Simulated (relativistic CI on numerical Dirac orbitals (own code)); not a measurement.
**Md⁴⁺: 6p photoemission**

Computed with this model: Dirac-Coulomb-Breit CI, separate exchange-only KLI orbitals for each configuration, a model potential for QED, valence Slater integrals scaled by 0.8, multiplet model of photoemission in the sudden approximation; configurations [Rn] 5f11 → [Xe] 4f14 5d10 5f11 6s2 6p5; 300 K; Lorentzian 0.56 eV and Gaussian 0.5 eV FWHM. Energies are those of the free ion, without screening or charge transfer. The energies are binding energies and can lie tens of eV above those of solids. S is read from ⟨S²⟩ = S(S + 1).

free ion: ground-state S = 1.41, centroid 76.37 eV. Peaks (eV, height): 69.3 (100), 70.1 (81), 73.0 (10), 88.9 (61), 89.5 (66).

Strongest unbroadened transitions for free ion:

| Energy (eV) | Relative strength |
| --- | --- |
| 69.01 | 100.0 |
| 69.47 | 84.7 |
| 70.11 | 23.9 |
| 70.20 | 66.8 |
| 70.57 | 4.1 |
| 70.63 | 16.9 |
| 71.23 | 3.2 |
| 71.58 | 17.3 |
| 71.63 | 0.9 |
| 71.77 | 2.7 |
| 72.62 | 1.3 |
| 72.80 | 5.2 |
| 73.16 | 2.1 |
| 73.25 | 2.0 |
| 73.37 | 4.1 |
| 73.82 | 2.1 |
| 88.83 | 78.3 |
| 89.58 | 88.6 |
